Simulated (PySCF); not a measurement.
Species: C5H12Ge.
Numbering: `[CH2:1]1[CH2:2][CH2:3][GeH2:4][CH2:5][CH2:6]1` (hydrogens: H7, H8 on C1; H9, H10 on C2; H11, H12 on C3; H13, H14 on Ge4; H15, H16 on C5; H17, H18 on C6)

The closed-shell SCF was solved with PySCF and density fitting under several settings on one GFN2-xTB geometry (grid level 2 and gas phase unless stated).

```tsv
settings	basis functions	SCF cycles	E (Eh)	HOMO (eV)	LUMO (eV)	dipole (D)
PBE0/pcSseg-1	186	10	-2274.0103	-7.59	1.29	0.71
CAM-B3LYP/def2-SVPD	234	10	-2274.3634	-8.86	1.24	0.74
PBE0/def2-SVPD, damping 0.1 at the start, DIIS from the seventh cycle	234	14	-2273.8672	-7.53	0.62	0.79
PBE0/pcSseg-1, grid level 4, start guess atom	186	9	-2274.0103	-7.59	1.29	0.71
B97-D/pcSseg-1, level shift 0.3 Eh	186	11	-2275.4036	-6.36	0.61	0.77
```

Estimate the row for these settings: X3LYP/def2-SVP.

```tsv
settings	basis functions	SCF cycles	E (Eh)	HOMO (eV)	LUMO (eV)	dipole (D)
X3LYP/def2-SVP	162	10	-2274.1902	-7.33	1.33	0.74
```

Over all rows, what range does the HOMO–LUMO gap span?

From 6.97 eV (B97-D/pcSseg-1, level shift 0.3 Eh) to 10.10 eV (CAM-B3LYP/def2-SVPD). The functional of the narrowest has no exact exchange, that of the widest range-separated exact exchange.

And the dipole moment?

From 0.71 D to 0.79 D; the largest is 1.11 times the smallest, and the median is 0.74 D.

Compare two rows with the functional PBE0: PBE0/pcSseg-1, grid level 4, start guess atom and PBE0/def2-SVPD, damping 0.1 at the start, DIIS from the seventh cycle. Which energy is lower, and by how much?

PBE0/pcSseg-1, grid level 4, start guess atom (186 functions) lies 0.1431 Eh or 90 kcal/mol below PBE0/def2-SVPD, damping 0.1 at the start, DIIS from the seventh cycle (234 functions). The smaller set gives the lower energy; the two sets aren't nested, so the variational bound doesn't order them by size.

B97-D ran without the empirical dispersion term, which would shift the total energy alone. Cycle counts include a coarse-grid stage where the run had one.

One conformer stands for the species.

Wall-clock times with 18 atoms in the input: X3LYP/def2-SVP NMR shielding, 22 s; B97-D/pcSseg-1 NMR shielding, 34 s; PBE0/pcSseg-1 NMR shielding (2 runs), 29 to 54 s each; TDDFT PBE0/def2-SVPD, 43 s; TDDFT CAM-B3LYP/def2-SVPD, 63 s. They ran on one thread of Arm Neoverse V2 (where recorded). The times give a sense of scale, and aren't a controlled comparison. Some hosts were shared with other jobs, which can slow a run.
